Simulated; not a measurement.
Consider the substitution at a C–N bond: `OC(O)(F)N[SiH3]` + HCl → `OC(O)(F)Cl` + `N[SiH3]`.

Calculated with an electronic-structure code (gas phase, PBE0-D4/def2-TZVP geometries, no zero-point term in ΔE). CBS: MP2 limit from def2 TZ/QZ plus the TZ coupled-cluster correction, frozen cores. This one scheme is used for every species. DFT in def2-TZVPP. B3LYP here is the variant with VWN-RPA as its local correlation; programs differ in this. One conformer a species, not always the lowest.

Question: Is it downhill or uphill in electronic energy at CCSD(T)/CBS, and by how much? (Best estimate.)

Answer: the program gave: Uphill: ΔE = +11.6 kcal/mol.

Question: What do these levels give: B3LYP-D4, B3LYP, CCSD/def2-TZVPP, HF/def2-QZVPP, SCS-MP2/def2-QZVPP, HF/CBS(def2)? (An estimate is asked.)

Answer: the program gave: B3LYP-D4 10.8, B3LYP 9.3, CCSD/def2-TZVPP 13.0, HF/def2-QZVPP 12.5, SCS-MP2/def2-QZVPP 11.3, HF/CBS(def2) 12.4 kcal/mol.

Largest T1 diagnostic among the species: 0.011.

From PBE to PBE0 (25 % exact exchange), in def2-TZVPP and without D4, ΔE moves by +1.7 kcal/mol. The D4 term adds +1.4 kcal/mol with B3LYP and +0.9 kcal/mol with PBE0; it sums over pairs of atoms, weighted by their polarisabilities, and B3LYP, whose exchange is more repulsive, gets the larger term.

Wall-clock times of runs on species here (2 to 12 atoms): PBE0-D4/def2-TZVPP single point (4 runs), 0.2 to 3.8 s each; CCSD(T)/def2-TZVPP single point (4 runs), 0.25 s to 6.2 min each. They ran on 2 to 4 threads of Arm Neoverse V1 or Arm Neoverse V2 (where recorded). Some hosts were shared, and the program was a development build.
